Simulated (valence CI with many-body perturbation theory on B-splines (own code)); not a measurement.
# Pa⁸⁵⁺ in brief

Computed by configuration interaction combined with many-body perturbation theory (CI+MBPT): four valence electrons over a frozen Dirac-Fock core [He], a basis of 11 s, 11 p, 9 d, 7 f, 5 g, 2 h, 1 i functions for each j, with the one-electron correlation potential Σ1 (screened to all orders), the two-electron term Σ2, the three-electron term Σ3, Breit, model QED; selected single and double excitations, second order for the rest (own B-spline code, finite nucleus).

No measured spectrum was set against this ion. As an estimate, large intervals hold to a few tenths of a per cent, small ones and those within an open d or f shell to about a per cent. Among the levels kept, up to 310 cm⁻¹ of a level comes from second order outside the variational space, and about a tenth of that is noise between levels of different J, which matters for small intervals.

Levels are named by their leading jj configuration (3d3/2^4 stands for four electrons in 3d with j = 3/2), which in mixed levels can hold well under half, so a name can repeat and another be missing.

Rates and lifetimes use the calculated energies. Strong lines usually hold to 10 to 20 %, long lifetimes can be off by a factor of two.

(1) What is the ground level?

(2) Where does the other parity begin?

(3) Name the longest-lived excited levels whose lifetime is computed, and their main decay.

(4) What are the static dipole polarisabilities of the lowest levels?

(5) Among levels below 22846 eV, which E1 lines absorb most strongly from the ground level?

(6) How well does LS coupling describe the low levels?

(7) What is the ionisation energy?

## Answers

(1) (2s^2 2p1/2^2) J=0, composition 67 % 2s²2p² ³P + 33 % 2s²2p² ¹S.

(2) At (2s 2p1/2^2 2p3/2) J=2, 4213 eV.

(3) (2s^2 2p1/2 2p3/2) J=2 at 3796 eV lives 241 ps, mostly by E2 to (2s^2 2p1/2^2) J=0; (2s 2p1/2^2 2p3/2) J=2 at 4213 eV lives 17.0 ps, mostly by E1 to (2s^2 2p1/2 2p3/2) J=1; (2s^2 2p1/2 2p3/2) J=1 at 3779 eV lives 3.21 ps, mostly by M1 to (2s^2 2p1/2^2) J=0.

(4) (2s^2 2p1/2^2) J=0 2.04e-05 bohr³, of which the core gives 7.70e-08.

(5) to (2s^2 2p1/2 3d3/2) J=1 at 0.06659 nm, f = 0.986; to (2s 2p1/2^2 2p3/2) J=1 at 0.2863 nm, f = 0.395; to (2s 2p1/2^2 3p1/2) J=1 at 0.06975 nm, f = 0.290.

(6) Among the lowest 20 levels the leading LS term, summed over configurations, holds 67 % on average. For single configurations the figures are 67 % in LS and 100 % in jj coupling. Terms mix most in the J = 1 level at 4330 eV, where the leading one holds 32 %.

(7) 30231 eV; NIST lists 30230 ± 220 eV (theoretical).

Run time: the calculation behind this took 3.1 min of wall time on one thread of Arm Neoverse V2. The host was shared with other jobs.
